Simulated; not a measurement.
Results at the PBE0-D4/def2-TZVP geometry: HOMO–LUMO gap (ωB97M-V/def2-TZVPP) 12.22 eV; HOMO energy (PBE0/def2-TZVPP) -7.65 eV; zero-point energy (PBE0-D4/def2-TZVP) 226.4 kJ/mol.

Each molecule was computed in one conformer, which needn't be the lowest.

Question: Which molecule gave them?
A. `O[Si]1(S)C[SiH2]1`
B. `N[Si](N)(F)CF`
C. `C=NC(=N)O`
D. `C[BH][AlH][OH]`

Answer: B. The others give `O[Si]1(S)C[SiH2]1`: 9.97, -6.60, 176.8; `C[BH][AlH][OH]`: 9.35, -7.03, 179.6; `C=NC(=N)O`: 10.83, -8.07, 179.3.

Wall-clock times of runs on species here: PBE0-D4/def2-TZVP vibrational analysis (4 runs), 1.8 to 5.9 min each. They ran on 2 to 4 threads of various Arm Neoverse processors. Shared hosts; development build.
